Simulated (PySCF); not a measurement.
# Zero-point energy and free energy from harmonic frequencies

System: C2HO (SMILES [CH-]=C=O), charge -1, singlet, at the geometry optimised at the base level. Level: PySCF with HF/6-31G*, frequencies. Sums are taken with unrounded values, so a last digit can differ.

Electronic energy -151.097893 Eh; harmonic frequencies (cm⁻¹, unscaled): 203, 203, 689, 689, 1339, 2339, 3670. At 298.15 K and 1 atm the ideal-gas enthalpy is -151.072429 Eh and the entropy 56.55 cal/(mol K).

Problem. Work out the zero-point energy, the thermal part of the enthalpy and the Gibbs energy.

Solution. The frequencies add up to 9132 cm⁻¹; half of that over 219474.6 cm⁻¹/Eh is 0.02080 Eh = 13.05 kcal/mol (the program: 13.05). H - E - ZPE = 2.92 kcal/mol comes from translation, rotation, pV and thermally filled vibrations (RT = 0.592 kcal/mol). TS = 298.15 × 56.55/1000 = 16.86 kcal/mol = 0.02687 Eh, so G = H - TS = -151.09930 Eh.
